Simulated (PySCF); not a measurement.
**Polarisability and C₆ of Rn⁺ (radon, charge +1)**

[Xe] 4f14 5d10 6s2 6p5, 2P determinant. Computed with PySCF 2.14 in aug-cc-pwCVTZ-DK3 (11s10p8d5f1g, 125 functions), with scalar relativity by spin-free X2C-1e. Coupled (time-dependent) response in atomic units; α is the mean over directions.

```
method  mean α (bohr³)         α xx, yy, zz  C₆ (like pair)  S(−4)
   PBE           22.56  21.13, 23.27, 23.27           230.8  80.22
```

S(−4) is the Cauchy moment in α(ω) = α(0) + S(−4) ω² + …

Spin-orbit coupling is absent.

α(iu) at PBE:

| u (hartree) | α(iu) (bohr³) |
| --- | --- |
| 0 | 22.56 |
| 0.0500 | 22.36 |
| 0.100 | 21.79 |
| 0.200 | 19.83 |
| 0.300 | 17.36 |
| 0.500 | 12.75 |
| 0.750 | 8.797 |
| 1.00 | 6.399 |
| 1.50 | 3.906 |
| 2.00 | 2.704 |
| 3.00 | 1.570 |
| 5.00 | 0.7378 |

A single London oscillator, α(iu) = α/(1 + u²/ω²), gives C₆ = (3/4) ω α². Matching the computed C₆ needs ω = 4 × 230.8 / (3 × 22.56²) = 0.605 hartree.

For an ion, C₆ is the dispersion term alone; charge-induced terms of lower order in 1/R come first.

The components differ because the open shell of this determinant is not spherical; for a pure term their mean is the scalar polarisability.

Spin-orbit coupling, absent here, splits the open shell strongly.
